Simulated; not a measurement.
Cost and result up the ladder for NiI2(THF)2 (C8H16I2NiO2) (29 atoms). Total charge 0; triplet. Geometry: r2SCAN-D4/def2-SVP.

```xyz
29

Ni    0.597    1.368   -0.403
I     1.848    1.196   -2.598
I     0.051    3.150    1.311
O     1.269   -0.208    0.640
C     2.528    0.045    1.328
C     3.246   -1.295    1.327
C     2.759   -1.917    0.016
C     1.295   -1.518    0.006
H     2.288    0.449    2.322
H     3.081    0.808    0.751
H     4.338   -1.177    1.374
H     2.930   -1.907    2.189
H     3.272   -1.456   -0.844
H     2.900   -3.007   -0.033
H     0.857   -1.410   -0.997
H     0.672   -2.196    0.617
O    -1.162    0.452   -0.704
C    -2.009    1.129   -1.678
C    -3.429    0.861   -1.207
C    -3.254    0.798    0.313
C    -1.950    0.034    0.445
H    -1.760    0.727   -2.671
H    -1.763    2.205   -1.652
H    -4.127    1.646   -1.533
H    -3.793   -0.104   -1.597
H    -3.131    1.811    0.729
H    -4.088    0.303    0.832
H    -1.371    0.271    1.349
H    -2.095   -1.059    0.368
```

The program on 2 threads of AMD EPYC 7R13 on a shared host and a share (18 GiB) of an NVIDIA H100 80GB HBM3. Times are rough, and most runs start from the orbitals of an earlier one. ωB97X-V/def2-TZVP serves as the yardstick here, not as an exact answer. Differences are given only for rows in sets of like size (and for xTB, whose basis is part of the method), since another set adds its own error. Binding counts from free atoms at the same level (Ni triplet, I doublet, O triplet, C triplet, H doublet; other spins of the atoms weren't run), without zero-point energy or a counterpoise term.

In the def2 sets I takes a core potential; there is no spin–orbit coupling. LC-ωPBE has ω = 0.4 bohr⁻¹. Correlated methods freeze 23 core orbitals; core or outer-core shells of Ni, I are correlated, in sets that lack core-valence functions. Single mean-field runs in def2-TZVP are fitted with def2-universal-jkfit.

Run but left out: HF/STO-3G (⟨S²⟩ 2.95, where a pure state has 2.00).

Correlated methods converge slowly with the basis.

```
                          level  functions  wall time  binding energy per atom (eV)  difference from ωB97X-V/def2-TZVP (eV)
               PBE0-D4/def2-SVP        303       14 s                          4.14                                       –
                PBE-D4/def2-SVP        303       15 s                          4.21                                       –
                  MP2/def2-TZVP        551       24 s                          3.98                                   -0.06
 PBE-D4/def2-TZVP (with forces)        551       26 s                          4.13                                    0.09
PBE0-D4/def2-TZVP (with forces)        551       28 s                          4.07                                    0.02
              LC-ωPBE/def2-TZVP        551       29 s                          4.02                                   -0.03
            r2SCAN-D4/def2-TZVP        551       31 s                          4.06                                    0.02
              BLYP-D4/def2-TZVP        551       38 s                          4.01                                   -0.03
              ωB97X-V/def2-TZVP        551       47 s                          4.04                                    0.00
```
